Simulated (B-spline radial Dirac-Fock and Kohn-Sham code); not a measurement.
Form factor and incoherent scattering function of N⁵⁺

System: N⁵⁺ in the configuration 1s2, inside a Watson sphere of charge -5 and radius 1.6 Å (a model of the Madelung potential; inside it an electron's potential energy is raised by 45.0 eV).

Model: Dirac-Fock orbitals of the configuration average with a finite nucleus. Program: a radial finite-basis atomic code. f₀ is the Fourier transform of the spherical electron density, S the Waller-Hartree incoherent function, and s = sin θ/λ.

| s (Å⁻¹) | f₀ | S |
| --- | --- | --- |
| 0 | 2.000 | 0.000 |
| 0.08 | 1.994 | 0.013 |
| 0.1 | 1.990 | 0.020 |
| 0.13 | 1.983 | 0.034 |
| 0.16 | 1.974 | 0.051 |
| 0.19 | 1.964 | 0.072 |
| 0.24 | 1.943 | 0.113 |
| 0.3 | 1.912 | 0.172 |
| 0.37 | 1.868 | 0.255 |
| 0.46 | 1.802 | 0.377 |
| 0.58 | 1.699 | 0.557 |
| 0.72 | 1.564 | 0.777 |
| 0.89 | 1.390 | 1.034 |
| 1.11 | 1.167 | 1.320 |
| 1.38 | 0.918 | 1.579 |
| 1.72 | 0.664 | 1.780 |
| 2.14 | 0.440 | 1.903 |
| 2.66 | 0.268 | 1.964 |
| 3.3 | 0.150 | 1.989 |
| 4.11 | 0.078 | 1.997 |
| 5.11 | 0.038 | 1.999 |
| 6.35 | 0.018 | 2.000 |
| 7.9 | 0.008 | 2.000 |

f₀ starts at the number of electrons, 2, and has fallen to half at s ≈ 1.29 Å⁻¹. The sum of ⟨r²⟩ over the electrons is 0.1376 bohr².

Values without a named source are computed, but for edge energies of neutral atoms, which are taken from tables.
